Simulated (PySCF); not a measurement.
Isomers of H6O2Si3. All species are isolated molecules in the gas phase. One relaxed conformer stands for each flexible species; it need not be the lowest. Strings in code marks are SMILES.

Method: ωB97X-D3(BJ)/def2-TZVP // B3LYP-D3(BJ)/def2-TZVP run with PySCF 2.14.0. Excitations are Tamm–Dancoff values on a coarser integration grid. The basis has no diffuse functions, so Rydberg states are missing or too high.

```
species                                                                      S1 oscillator strength  S1 excitation (TDA) (eV)
---------------------------------------------------------------------------  ----------------------  ------------------------
`O1[SiH2][SiH2]O[SiH2]1`                                                                        [?]                      6.12
`O=[SiH]O[SiH2][SiH3]` (O–Si–O–Si torsion 0°, Si–O–Si–Si torsion 0°)                          0.001                      5.71
`[SiH3][Si@H](O)[SiH]=O` (O–Si–Si–Si torsion 119°, Si–Si–O–H torsion -2°)                     0.010                      3.80
`O=[Si](O)[SiH2][SiH3]` (Si–Si–O–H torsion -178°, O–Si–Si–Si torsion -108°)                   0.021                      5.11
`[SiH2]1[Si@@](O1)([SiH3])O` (H–O–Si–Si torsion 178°)                                         0.192                       [?]
`O=[Si]([SiH3])[SiH2]O` (Si–Si–Si–O torsion 1°, Si–Si–O–H torsion -179°)                        [?]                      3.24
```

**Question.** Fill in the missing entries.

**Answer.** 
- `O1[SiH2][SiH2]O[SiH2]1`, S1 oscillator strength: 0.026
- `[SiH2]1[Si@@](O1)([SiH3])O` (H–O–Si–Si torsion 178°), S1 excitation (TDA) (eV): 5.29
- `O=[Si]([SiH3])[SiH2]O` (Si–Si–Si–O torsion 1°, Si–Si–O–H torsion -179°), S1 oscillator strength: 0.000
